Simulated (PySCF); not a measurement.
## How a change of structure moves an absorption spectrum

Method: TDDFT B3LYP/def2-SVPD, vertical, gas phase, core orbitals frozen in the response in PySCF. Geometries: GFN2-xTB; one conformer of each isolated species. Triplets are in the Tamm–Dancoff approximation. 'Strongest' means the level of largest summed f among the lowest 8 singlets; it needn't be the same kind of state in each.

Parent: `C1O[C@H]1C(F)(F)Cl`, with lowest singlet excitation energy 7.16 eV, HOMO energy -8.58 eV, mean static polarisability 53.8 au, LUMO energy -0.37 eV, S1–T1 gap 0.43 eV, energy of the strongest computed level 7.97 eV. Its spectrum: 173 nm (f 0.011); 162 nm (f 0.008); 160 nm (f 0.004); 156 nm (f 0.031); 152 nm (f 0.002).

(1) How do these changes move the values? H on C replaced by vinyl (`C=C[C@]1(C(F)(F)Cl)CO1`); F replaced by Cl (`FC(Cl)(Cl)[C@@H]1CO1`); H on C replaced by CHO (`O=C[C@@]1(C(F)(F)Cl)CO1`); CH2 inserted into a C-O bond (`FC(F)(Cl)[C@@H]1CCO1`); terminal F group replaced by H (`F[C@@H](Cl)[C@@H]1CO1`); H on C replaced by F (`FC(F)(Cl)[C@]1(F)CO1`); CH2 inserted into a O-C bond (`FC(F)(Cl)C1COC1`); H on C replaced by CH3 (`C[C@]1(C(F)(F)Cl)CO1`); H on C replaced by OCH3 (`CO[C@]1(C(F)(F)Cl)CO1`).

## Answers

(1) 

| change | SMILES | Δ S1 (eV) | Δ HOMO (eV) | Δ α (au) | Δ LUMO (eV) | Δ S1−T1 (eV) | Δ strongest (eV) |
| --- | --- | --- | --- | --- | --- | --- | --- |
| H on C replaced by vinyl | C=C[C@]1(C(F)(F)Cl)CO1 | -0.52 | +0.78 | +23.5 | -0.40 | +1.83 | -0.97 |
| F replaced by Cl | FC(Cl)(Cl)[C@@H]1CO1 | -0.53 | +0.09 | +13.0 | -0.49 | +0.12 | -1.09 |
| H on C replaced by CHO | O=C[C@@]1(C(F)(F)Cl)CO1 | -2.99 | +0.50 | +14.1 | -1.73 | +0.15 | -0.77 |
| CH2 inserted into a C-O bond | FC(F)(Cl)[C@@H]1CCO1 | -0.51 | +0.75 | +10.9 | +0.15 | -0.18 | -1.32 |
| terminal F group replaced by H | F[C@@H](Cl)[C@@H]1CO1 | -0.16 | +0.27 | 0.0 | +0.14 | +0.09 | +0.31 |
| H on C replaced by F | FC(F)(Cl)[C@]1(F)CO1 | +0.32 | -0.60 | +1.6 | -0.26 | +0.31 | +0.29 |
| CH2 inserted into a O-C bond | FC(F)(Cl)C1COC1 | -0.77 | +1.00 | +11.8 | -0.04 | -0.36 | +0.18 |
| H on C replaced by CH3 | C[C@]1(C(F)(F)Cl)CO1 | -0.07 | +0.18 | +12.2 | +0.06 | -0.07 | +0.10 |
| H on C replaced by OCH3 | CO[C@]1(C(F)(F)Cl)CO1 | +0.01 | +0.11 | +16.5 | +0.05 | +0.06 | +0.24 |

S1 falls most with H on C replaced by CHO (-2.99 eV), and it rises most with H on C replaced by F (+0.32 eV). S1 is simply the lowest singlet of each species and needn't be the same kind of state throughout. Over these 9 changes the shifts of S1 and of the HOMO–LUMO gap correlate with r = 0.93.

Lowest levels of each derivative:
- `C=C[C@]1(C(F)(F)Cl)CO1`: 6.63 eV (f 0.046); 6.69 eV (f 0.036); 7.00 eV (f 0.239)
- `FC(Cl)(Cl)[C@@H]1CO1`: 6.62 eV (f 0.017); 6.88 eV (f 0.021); 7.03 eV (f 0.010)
- `O=C[C@@]1(C(F)(F)Cl)CO1`: 4.16 eV (f 0.000); 6.10 eV (f 0.012); 6.34 eV (f 0.011)
- `FC(F)(Cl)[C@@H]1CCO1`: 6.64 eV (f 0.023); 7.17 eV (f 0.012); 7.32 eV (f 0.000)
- `F[C@@H](Cl)[C@@H]1CO1`: 6.99 eV (f 0.024); 7.41 eV (f 0.007); 7.59 eV (f 0.006)
- `FC(F)(Cl)[C@]1(F)CO1`: 7.47 eV (f 0.040); 7.58 eV (f 0.002); 7.79 eV (f 0.005)
- `FC(F)(Cl)C1COC1`: 6.39 eV (f 0.002); 6.78 eV (f 0.004); 7.04 eV (f 0.005)
- `C[C@]1(C(F)(F)Cl)CO1`: 7.08 eV (f 0.007); 7.54 eV (f 0.030); 7.61 eV (f 0.001)
- `CO[C@]1(C(F)(F)Cl)CO1`: 7.16 eV (f 0.002); 7.22 eV (f 0.015); 7.60 eV (f 0.010)

Time and hardware: 10 timed runs behind this (TDDFT B3LYP/def2-SVPD; inputs of 10 to 14 atoms) took 36 s to 1.8 min of wall time each (median 74 s), on one thread of Arm Neoverse N1. The hosts were shared with other jobs, which can slow a run.
